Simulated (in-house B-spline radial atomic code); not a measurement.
Configurations of the radium ion Ra⁺, with energies counted from [Rn] 7s1. All numbers are computed (Dirac-Hartree-Fock, average of configuration; Fermi nucleus of rms radius 5.7211 fm) with a radial B-spline atomic code at the basis-set limit, not measured. Energies include first-order Breit, QED and recoil terms.

Occupations are held fixed; configurations that lie above the ionisation limit could autoionise.

```json
{"configuration": "[Rn] (7g9/2)1", "E - E(ref) (eV)": "8.3249", "highest orbital": "7g9/2", "its <r> (bohr)": "31.73"}
{"configuration": "[Rn] (9f7/2)1", "E - E(ref) (eV)": "8.5178", "highest orbital": "9f7/2", "its <r> (bohr)": "40.65"}
{"configuration": "[Xe] 4f14 5d10 6s2 (6p1/2)1 (6p3/2)4 7s1 (9f7/2)1", "E - E(ref) (eV)": "29.644", "highest orbital": "9f7/2", "its <r> (bohr)": "36.22"}
{"configuration": "[Xe] 4f14 (5d3/2)4 (5d5/2)5 6s2 6p6 7s1 (11p3/2)1", "E - E(ref) (eV)": "79.568", "highest orbital": "11p3/2", "its <r> (bohr)": "34.87"}
{"configuration": "[Kr] 4d10 4f14 5s2 (5p1/2)2 (5p3/2)3 5d10 6s2 6p6 7s1 (10g9/2)1", "E - E(ref) (eV)": "173.49", "highest orbital": "10g9/2", "its <r> (bohr)": "69.77"}
```

Q: Order these further configurations by energy, lowest first.
A. [Xe] 4f14 5d10 6s2 (6p1/2)1 (6p3/2)4 (6g9/2)1 7s1
B. [Kr] 4d10 4f14 5s2 (5p1/2)1 (5p3/2)4 5d10 6s2 6p6 7s1 (11d3/2)1
C. [Xe] 4f14 (5d3/2)4 (5d5/2)5 6s2 6p6 7s1 (8p1/2)1
D. [Rn] (6f7/2)1
E. [Rn] (11d3/2)1

A: D (7.097 eV), E (8.5345 eV), A (29.164 eV), C (76.752 eV), B (212.05 eV).

Q: How far above the reference does [Xe] 4f14 5d10 6s2 (6p1/2)2 (6p3/2)3 7s1 (10p1/2)1 lie?

A: 22.979 eV; its least bound orbital is 10p1/2 with <r> = 24.59 bohr.

Cost: 12 timed runs behind this needed 1.7 to 9.6 s of wall time each (median 6 s), on one thread (processor not recorded).
